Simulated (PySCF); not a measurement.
Species: Rh(PH2)(CO)4, C4H2O4PRh (singlet state).
Cartesian coordinates in Å at the PBE0-D3(BJ)/def2-SVP level; atoms count from 1:
```
atom  x, y, z in Å
Rh1    0.0842   -0.1390   -0.3691
P2     0.1280   -0.1185    2.1061
H3     0.5584    1.2322    2.2944
H4    -1.2412    0.2277    2.3352
C5     0.0403   -0.1129   -2.2966
O6     0.0054   -0.0785   -3.4323
C7     2.0286   -0.2129   -0.2177
O8     3.1618   -0.2524   -0.1139
C9    -0.8826    1.5173   -0.1349
O10   -1.4615    2.4864    0.0261
C11   -0.8689   -1.8290   -0.1509
O12   -1.4371   -2.8030    0.0044
```

The closed-shell ground state was solved at several levels (PySCF, density fitting, gas phase). Atoms past krypton carry effective core potentials; spin–orbit coupling is left out.

```json
{"level": "B3LYP/def2-SVPD", "basis functions": "246", "total energy (Eh)": "-906.1263", "HOMO (eV)": "-6.89", "LUMO (eV)": "-1.75", "gap (eV)": "5.14", "dipole (D)": "1.00"}
{"level": "PBE0/pcSseg-1 (def2-TZVP on Rh)", "basis functions": "210", "total energy (Eh)": "-905.8400", "HOMO (eV)": "-7.09", "LUMO (eV)": "-1.55", "gap (eV)": "5.54", "dipole (D)": "1.18"}
```

Task: Estimate the row for B3LYP/pcSseg-1 (def2-TZVP on Rh), a basis of 210 functions; the other rows only guide the guess.

Result: Total energy -906.5437 Eh, HOMO -6.88 eV, LUMO -1.76 eV, gap 5.12 eV, dipole 1.06 D.

Task: Over all these levels, which gives the widest orbital gap and which the narrowest?

Result: PBE0/pcSseg-1 (def2-TZVP on Rh) (global hybrid, 25 % exact exchange) has the widest, 5.54 eV, and B3LYP/pcSseg-1 (def2-TZVP on Rh) (global hybrid, 20 % exact exchange) the narrowest, 5.12 eV. The two share the basis. From the narrowest to the widest the HOMO moves by -0.21 eV and the LUMO by +0.21 eV.

Task: How far do the dipole and the HOMO energy spread over the levels?

Result: The dipole runs from 1.00 to 1.18 D (mean 1.08 D) and the HOMO from -7.09 to -6.88 eV.

Wall time of the runs with 12 atoms in the input: B3LYP/pcSseg-1 Rh:def2-TZVP NMR shielding, 1.8 min; PBE0/pcSseg-1 Rh:def2-TZVP NMR shielding, 3.4 min; TDDFT B3LYP/def2-SVPD, 22 min. They ran on one thread of Intel Xeon at 2.5 GHz. This isn't a like-for-like benchmark. The hosts were shared with other jobs.
